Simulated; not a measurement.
## Ligand exchange: C2H5Br + SiH2(CH3)F → C2H5F + SiH2(CH3)Br

Species: C2H5Br (bromoethane) `CCBr`, singlet; SiH2(CH3)F, singlet; C2H5F `CCF`, singlet; SiH2(CH3)Br, singlet. The partners trade Br for F: C–Br and Si–F bonds give way to C–F and Si–Br.

Shapes, held fixed at every level: PBE0-D4/def2-TZVP. Programs: an electronic-structure code. The zero-point and thermal change to 298 K, harmonic and unscaled (PBE0-D4/def2-TZVP), is +1.3 kJ/mol.

Problem. Estimate ΔH(298 K) of this reaction.

Solution. The highest level, CCSD(T)/def2-TZVPP, gives ΔH(298 K) = +71.1 kJ/mol; the levels span +57.6 to +76.6. The column of differences is taken from that level and isn't an error. No measured value is set beside it here. Relativity is left out for Br. Outer-core shells of Br are correlated, in sets that cover them unevenly. Core time is wall time times threads, on shared x86 and Arm servers, and rough.

```
              level                    kind  ΔH(298 K) (kJ/mol)  less CCSD(T)/def2-TZVPP core time (sum over the molecules)
  PBE-D4/def2-TZVPP                     GGA               +57.8                    -13.3                               14 s
BHLYP-D4/def2-TZVPP           global hybrid               +64.3                     -6.8                               16 s
 PBE0-D4/def2-TZVPP           global hybrid               +57.6                    -13.5                               16 s
 wB97X-V/def2-TZVPP  range-separated hybrid               +61.4                     -9.7                               45 s
  B2PLYP/def2-TZVPP           double hybrid               +69.8                     -1.3                               26 s
     MP2/def2-TZVPP     perturbation theory               +76.6                     +5.5                                  –
 CCSD(T)/def2-TZVPP   coupled cluster or CI               +71.1                      0.0                            2.9 min
```

Time and hardware: 28 timed runs behind this (inputs of 8 atoms) took 1.1 to 60 s of wall time each (median 3.2 s), on 2 threads of AMD EPYC 7R13 (where recorded), plus one NVIDIA H100 GPU for one of the runs. Of these: PBE-D4/def2-TZVPP single point (4 runs), 1.1 to 2.7 s each on 2 threads; PBE0-D4/def2-TZVP vibrational analysis (4 runs), 30 to 60 s each on 2 threads. This isn't a like-for-like benchmark. Some hosts and some GPUs were shared, so the times are rough. The program was a development build.
